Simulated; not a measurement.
Polarisability of the silver ion Ag+, [Kr] 4d10, at imaginary frequency. All-electron calculation, scalar-relativistic Kohn-Sham, LDA (Slater exchange, Perdew-Wang correlation), spin-polarised, spherical densities, finite nucleus; Fermi nuclear charge, rms radius 4.5454 fm. Program: a radial shooting solver on a logarithmic mesh with Libxc functionals. Response by self-consistent Sternheimer equations with the Hartree and adiabatic LDA kernel, the relativistic mass of each level held fixed and spin-orbit coupling left out.

w (hartree)  alpha1(iw) (bohr^3)  alpha2(iw) (bohr^5)
0.00266                    10.74                72.98
0.0143                     10.73                72.67
0.0360                     10.69                71.01
0.0697                     10.56                66.34
0.118                      10.24                57.87
0.186                      9.633                47.38
0.280                      8.669                37.65
0.413                      7.401                29.71
0.605                      5.972                23.00
0.892                      4.511                16.95
1.35                       3.109                11.46
2.12                       1.864                6.797
3.59                      0.9021                3.292
6.94                      0.3182                1.132
17.5                     0.07092               0.2068

Static values: alpha1 = 10.74 bohr^3 (1.591 angstrom^3; uncoupled 16.92), alpha2 = 73.00 bohr^5, alpha3 = 459.6 bohr^7. C6 = 64.57, C8 = 1476, triple-dipole C9 = 464.3 atomic units. One-pole (London) frequency 4 C6 / (3 alpha1^2) = 0.746 hartree, against 0.585 for minus the highest occupied eigenvalue.

Run time: the calculation behind this took 1 s of wall time on one thread (processor not recorded).
